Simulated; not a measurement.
Species: Pt2+. Configuration: [Xe] 4f14 5d8. Calculated with a radial shooting solver on a logarithmic mesh with Libxc functionals: scalar-relativistic Kohn-Sham, PBE, spin-polarised, spherical densities, point nucleus; open shells are filled with parallel spins first (spin-orbit coupling, left out, can overturn this in heavy ions).

Unscreened Slater integrals over Kohn-Sham orbitals (eV). They are taken over the spin-up orbitals.

integral,value
"F0(5d,5d)",15.882
"F2(5d,5d)",8.2151
"F4(5d,5d)",5.4246
"F0(5d,5p)",18.238
"F2(5d,5p)",8.9356
"G1(5d,5p)",10.677
"G3(5d,5p)",6.5978
"F0(5d,4f)",20.644
"F2(5d,4f)",4.7088
"F4(5d,4f)",2.1759
"G1(5d,4f)",1.5404
"G3(5d,4f)",1.4415
"G5(5d,4f)",1.1507
"F0(5p,5p)",22.236
"F2(5p,5p)",11.986
"F0(5p,4f)",27.400
"F2(5p,4f)",8.5092
"G2(5p,4f)",3.2942
"G4(5p,4f)",2.7689
"F0(4f,4f)",48.264
"F2(4f,4f)",23.865
"F4(4f,4f)",15.174
"F6(4f,4f)",10.976

Derived for the open shells (J is the average intra-shell exchange parameter used in DFT+U). 5d: Racah B = F2/49 - 5 F4/441 = 0.1062 eV, C = 35 F4/441 = 0.4305 eV, C/B = 4.06, F4/F2 = 0.660, J = (F2 + F4)/14 = 0.9743 eV.

Cost: the calculation behind this took 0.4 s on one thread (processor not recorded).
